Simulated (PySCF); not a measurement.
C4H9NaO, triplet, at the geometry of the source list (a higher spin typed on purpose: for a closed-shell molecule this is an excited state) (in this run its highest filled SCF level lies above zero, so its values depend strongly on the basis, on diffuse functions most of all); SCAN/STO-3G (PySCF).

A correct input:

PySCF was given this input:
```python
from pyscf import gto, scf, dft

mol = gto.Mole()
mol.atom = '''
    Na    1.755400    2.127100    1.421100
    O     0.339800    0.983300    1.230900
    C    -0.003200    0.131900    0.224600
    C     1.092500   -0.929600   -0.011600
    C    -1.314400   -0.603600    0.590100
    C    -0.232300    0.890900   -1.100100
    H     0.795500   -1.642700   -0.776300
    H     1.278700   -1.461000    0.918800
    H     2.017700   -0.434700   -0.323600
    H    -1.167200   -1.152600    1.515600
    H    -1.612600   -1.291200   -0.196900
    H    -2.099900    0.129200    0.749200
    H     0.699200    1.377200   -1.406900
    H    -0.989500    1.655900   -0.944800
    H    -0.559900    0.220000   -1.890000
'''
mol.basis = 'sto-3g'
mol.charge = 0
mol.spin = 2
mol.verbose = 4
mol.build()

mf = dft.UKS(mol)
mf.xc = 'scan'
mf.kernel()
```

It converges to -390.04710 Eh.

Edit:
```diff
 mol.atom = '''
-    Na    1.755400    2.127100    1.421100
-    O     0.339800    0.983300    1.230900
-    C    -0.003200    0.131900    0.224600
-    C     1.092500   -0.929600   -0.011600
-    C    -1.314400   -0.603600    0.590100
-    C    -0.232300    0.890900   -1.100100
-    H     0.795500   -1.642700   -0.776300
-    H     1.278700   -1.461000    0.918800
-    H     2.017700   -0.434700   -0.323600
-    H    -1.167200   -1.152600    1.515600
-    H    -1.612600   -1.291200   -0.196900
-    H    -2.099900    0.129200    0.749200
-    H     0.699200    1.377200   -1.406900
-    H    -0.989500    1.655900   -0.944800
-    H    -0.559900    0.220000   -1.890000
+Na    1.75540000    2.12710000    1.42110000
+O     0.33980000    0.98330000    1.23090000
+C    -0.00320000    0.13190000
+C     1.09250000   -0.92960000   -0.01160000
+C    -1.31440000   -0.60360000    0.59010000
+C    -0.23230000    0.89090000   -1.10010000
+H     0.79550000   -1.64270000   -0.77630000
+H     1.27870000   -1.46100000    0.91880000
+H     2.01770000   -0.43470000   -0.32360000
+H    -1.16720000   -1.15260000    1.51560000
+H    -1.61260000   -1.29120000   -0.19690000
+H    -2.09990000    0.12920000    0.74920000
+H     0.69920000    1.37720000   -1.40690000
+H    -0.98950000    1.65590000   -0.94480000
+H    -0.55990000    0.22000000   -1.89000000
 '''
```

Problem. What does the program do after this edit?

Solution. The z coordinate of atom 3 was lost. The program stops before any SCF cycle: `ValueError: Coordinates error in C    -0.00320000    0.13190000`.

Edit:
```diff
 '''
-mol.basis = 'sto-3g'
+mol.basis = 'stto-3g'
 mol.charge = 0
```

Problem. What happens when this is run?

Solution. The basis name is misspelt as stto-3g. The program stops before any SCF cycle: `pyscf.lib.exceptions.BasisNotFoundError: stto-3g`.

Edit:
```diff
 mol.charge = 0
-mol.spin = 2
+mol.spin = 4
 mol.build()
```

Problem. What happens when this is run?

Solution. The spin was typed as 4, another state of the same parity. The run ends without an error, but with the wrong result: -389.63249 Eh against -390.04710 Eh for the correct input (260.2 kcal/mol). Signs: electrons (alpha, beta) 28, 24 in place of 27, 25; <S^2> 6.00 in place of 2.00.

Edit:
```diff
 mol.atom = '''
-    Na    1.755400    2.127100    1.421100
-    O     0.339800    0.983300    1.230900
-    C    -0.003200    0.131900    0.224600
-    C     1.092500   -0.929600   -0.011600
-    C    -1.314400   -0.603600    0.590100
-    C    -0.232300    0.890900   -1.100100
-    H     0.795500   -1.642700   -0.776300
-    H     1.278700   -1.461000    0.918800
-    H     2.017700   -0.434700   -0.323600
-    H    -1.167200   -1.152600    1.515600
-    H    -1.612600   -1.291200   -0.196900
-    H    -2.099900    0.129200    0.749200
-    H     0.699200    1.377200   -1.406900
-    H    -0.989500    1.655900   -0.944800
-    H    -0.559900    0.220000   -1.890000
+Na    1.75540000    2.12710000    1.42110000
+O     0.33980000    0.98330000    1.23090000
+C    -0.00320000    0.13190000    0.22460000
+C     1.09250000   -0.92960000   -0.01160000
+C    -1.31440000   -0.60360000    0.59010000
+C    -0.23230000    0.89090000   -1.10010000
+H     0.79550000   -1.64270000   -0.77630000
+H     1.27870000   -1.46100000    0.91880000
+H     2.01770000   -0.43470000   -0.32360000
+H    -1.16720000   -1.15260000    1.51560000
+H    -1.61260000   -1.29120000   -0.19690000
+H    -2.09990000    0.12920000    0.74920000
+H     0.69920000    1.37720000   -1.40690000
+H    -0.55990000    0.22000000   -1.89000000
 '''
```

Problem. What happens when this is run?

Solution. The line of atom 14 (H) was lost. The program stops before any SCF cycle: `RuntimeError: Electron number 51 and spin 2 are not consistent`.
